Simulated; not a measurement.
`[SiH3][SiH]1[SiH2]S1` + `[OH][SnH3]` → `[SiH3][O][SnH3]` + `[SiH2]1[SiH2]S1` at 298.15 K and 1 bar (cleavage of the Si–Si bond).

Calculated with an electronic-structure code (gas phase, PBE0-D4/def2-TZVP geometries, no zero-point term in ΔE). CCSD(T)/CBS adds triple-zeta CCSD(T) − MP2 to the extrapolated MP2 energy (def2 sets, frozen cores). def2 core potentials past Kr. For Sn outer-core shells are correlated without core-valence functions, which leaves a few kJ/mol of doubt a bond.

```json
{"species": "`[SiH3][SiH]1[SiH2]S1`", "CCSD(T)/CBS energy (Eh)": "-1268.63937", "H − E (kJ/mol)": "161.5", "S (J/(mol·K))": "359.5"}
{"species": "`[OH][SnH3]`", "CCSD(T)/CBS energy (Eh)": "-291.59405", "H − E (kJ/mol)": "101.0", "S (J/(mol·K))": "287.4"}
{"species": "`[SiH3][O][SnH3]`", "CCSD(T)/CBS energy (Eh)": "-581.91447", "H − E (kJ/mol)": "149.5", "S (J/(mol·K))": "366.8"}
{"species": "`[SiH2]1[SiH2]S1`", "CCSD(T)/CBS energy (Eh)": "-978.35432", "H − E (kJ/mol)": "109.2", "S (J/(mol·K))": "289.5"}
```

H − E and S are ideal-gas, rigid-rotor, harmonic terms from PBE0-D4/def2-TZVP, for one conformer and one mirror image of each species. 1 Eh = 2625.50 kJ/mol, R = 8.31446 J/(mol·K).

Task: By hand: ΔE, ΔH, ΔS and ΔG.

Result: ΔE = (-581.91447) + (-978.35432) − (-1268.63937) − (-291.59405) = -0.03537 Eh = -92.9 kJ/mol. Δ(H − E) = 149.5 + 109.2 − 161.5 − 101.0 = -3.8, so ΔH = -96.7 kJ/mol. ΔS = 366.8 + 289.5 − 359.5 − 287.4 = 9.4 J/(mol·K). ΔG = -96.7 − 298.15 × (9.4)/1000 = -99.5 kJ/mol.

Task: By hand: the equilibrium constant, and the temperature at which ΔG would vanish if ΔH and ΔS stayed fixed.

Result: log₁₀ K = −ΔG/(RT ln 10) = 17.4. ΔH and −TΔS have one sign here, so there is no such temperature.

The number of gas molecules stays the same, so ΔS is small and ΔH decides. A doubt of 5 kJ/mol in ΔE shifts log₁₀ K by 0.9 here. Other conformers and mirror images would add mixing entropy, several J/(mol·K) or more a flexible species. Modes under 60 cm⁻¹, often nearly free rotors, make the harmonic entropy too high. These are equilibria of isolated gas molecules and say nothing of rates. Largest T1 diagnostic: 0.014 (customary marks: 0.02 for closed shells, 0.045 for open ones).

ΔS is within the doubt of such terms, so its sign, and with it that verdict, could turn.

Wall times of runs on species here (6 to 10 atoms): PBE0-D4/def2-TZVP relaxation (4 runs), 5.5 to 49 s each; PBE0-D4/def2-TZVP vibrational analysis (4 runs), 21 s to 4 min each. They ran on 2 to 4 threads of Arm Neoverse V1 or Intel Xeon 6975P-C (where recorded). Some hosts were shared, and the program was a development build.
